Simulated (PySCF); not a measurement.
Mean polarisability (bohr³) of eight silicon and germanium compounds: PBE beside HF, computed with PySCF for isolated molecules in the bases named; differences from unrounded values. The eight are the first of their class met in an unordered collection, after screening for sound electronic states; none was chosen by its value. Each molecule has one DFT geometry for both levels.

```csv
molecule,basis,HF
"GeH₇NOSi, SMILES [OH][GeH2][NH][SiH3]",def2-TZVP,59.6
"CH4ClNOSi2, SMILES Cl[Si@H]1OC=N[SiH2]1",def2-TZVP,76.0
"C₂H₂O₃Si, SMILES O=C1OC(=O)[SiH2]1",def2-TZVP,50.0
"F2H4OSi2, SMILES O[Si](F)(F)[SiH3]",def2-TZVP,48.5
"CH3Cl2NSi2, SMILES Cl[Si]1(Cl)N=C[SiH2]1",def2-TZVP,84.6
"Si(F)(OH)2(OSiH3) (FH₅O₃Si₂), SMILES O[Si](O)(F)O[SiH3]",def2-TZVP,49.2
"C3H5ClOSi, SMILES C=C=C(Cl)[SiH2]O",def2-TZVP,76.6
"Ge(F)2(Me)(OH) (CH₄F₂GeO), SMILES [CH3][Ge]([OH])([F])[F]",def2-TZVP,36.6
```

Q: Estimate the PBE values and say how PBE differs from HF over the set. (An estimate is asked for; the answer gives what the named calculation found.)

A: 
| molecule | PBE | difference |
|---|---|---|
| GeH₇NOSi, SMILES [OH][GeH2][NH][SiH3] | 68.9 | 9.3 |
| CH4ClNOSi2, SMILES Cl[Si@H]1OC=N[SiH2]1 | 86.7 | 10.7 |
| C₂H₂O₃Si, SMILES O=C1OC(=O)[SiH2]1 | 57.9 | 7.8 |
| F2H4OSi2, SMILES O[Si](F)(F)[SiH3] | 56.9 | 8.4 |
| CH3Cl2NSi2, SMILES Cl[Si]1(Cl)N=C[SiH2]1 | 94.9 | 10.3 |
| Si(F)(OH)2(OSiH3) (FH₅O₃Si₂), SMILES O[Si](O)(F)O[SiH3] | 58.1 | 8.9 |
| C3H5ClOSi, SMILES C=C=C(Cl)[SiH2]O | 82.9 | 6.3 |
| Ge(F)2(Me)(OH) (CH₄F₂GeO), SMILES [CH3][Ge]([OH])([F])[F] | 42.9 | 6.4 |
PBE lies below HF in 0 and above it in 8 of the eight; the mean signed difference is 8.5 and the largest 10.7 bohr³.
